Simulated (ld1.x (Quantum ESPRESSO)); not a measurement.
Ac RRKJ: all-electron and pseudo phase curves

* Element: Ac (Z = 89)
* Generator: ld1.x (Quantum ESPRESSO) 7.5
* Type: norm-conserving RRKJ (Kleinman–Bylander form)
* Functional: PBEsol
* Relativity: fully relativistic
* Frozen core: [Xe] 4f14
* Valence charge: 21
* Reference configuration: 5d10 5f0 6s2 6p6 6d1 7s1 7p0 (charge +1)
* Partial waves: 6p (bound): rc 2.75 bohr; 5d (bound): rc 1.05 bohr; 5f (bound, empty): rc 1.80 bohr; 6s (bound): rc 2.00 bohr
* Local potential: the s channel
* Core correction: none
* rho0: 0.001

Open shells are filled in proportion to 2j + 1 (rel_dist='average').

Occupied shells without a wave of their own: 6d, 7s. They enter only through the test configuration that unscreens the potential.

The phase is arctan(r·u′/u) with u = r·R(r), unwrapped; energies in Ry, scanned from -8 to 5 Ry. A pole is an energy at which the radial function vanishes at the test radius. The pseudo phase is shifted by a multiple of π to meet the all-electron one at the reference energy, and phase errors are pseudo minus all-electron; the curves can meet again beyond the range given. Levels narrower than the energy grid can be missing from the lists of poles. n/a: not evaluated, since a narrow level or a reset projector energy made the automatic matching unsafe.

```
channel  radius (bohr)  reference energy (Ry)  poles, all-electron  poles, pseudo  unbroken range about the reference energy with phases within 0.05 rad  phase error 1 Ry above the reference energy (rad)
      s           2.98                  -3.40          -3.27, 2.82    -3.27, 2.17                                                             below -0.8                                             -0.002
   p1/2           2.98                  -2.27          -2.01, 3.97    -2.01, 3.75                                                              below 0.1                                             -0.004
   p3/2           2.98                  -1.77          -1.31, 4.93    -1.31, 3.91                                                              below 0.5                                             -0.004
   d3/2           2.98                  -6.55                 0.72           1.01                                                                    n/a                                                n/a
   d5/2           2.98                  -6.10                 0.87           1.12                                                                    n/a                                                n/a
   f5/2           2.98                  -0.43          -0.17, 4.02    -0.17, 4.19                                                              below 1.5                                             +0.002
   f7/2           2.98                  -0.39          -0.12, 4.08    -0.12, 4.25                                                              below 1.6                                             +0.002
```

A Bessel basis up to 400 Ry misses an occupied level by 0.90 Ry, so cutoffs and ghosts were not judged. The potential misses its own reference levels by up to 0.6 eV.

Phases in the d3/2 channel:

| E (Ry) | all-electron | pseudo |
| --- | --- | --- |
| -8.00 | 1.445 | 1.445 |
| -7.52 | 1.440 | 1.440 |
| -7.04 | 1.435 | 1.435 |
| -6.56 | 1.359 | 1.359 |
| -6.08 | -1.717 | -1.717 |
| -5.60 | -1.725 | -1.725 |
| -5.12 | -1.734 | -1.734 |
| -4.64 | -1.744 | -1.744 |
| -4.16 | -1.757 | -1.757 |
| -3.68 | -1.774 | -1.773 |
| -3.20 | -1.795 | -1.794 |
| -2.72 | -1.824 | -1.823 |
| -2.24 | -1.869 | -1.867 |
| -1.76 | -1.949 | -1.943 |
| -1.28 | -2.131 | -2.106 |
| -0.80 | -2.847 | -2.667 |
| -0.32 | -4.213 | -4.039 |
| 0.16 | -4.569 | -4.498 |
| 0.64 | -4.698 | -4.649 |
| 1.12 | -4.775 | -4.728 |
| 1.60 | -4.840 | -4.786 |
| 2.08 | -4.913 | -4.839 |
| 2.56 | -5.023 | -4.900 |
| 3.04 | -5.260 | -4.986 |
| 3.52 | -6.056 | -5.144 |
| 4.00 | -7.184 | -5.561 |
| 4.48 | -7.532 | -6.686 |
| 4.96 | -7.663 | -7.356 |

Cost: the run behind this took 8 s of wall time on one thread (processor not recorded).
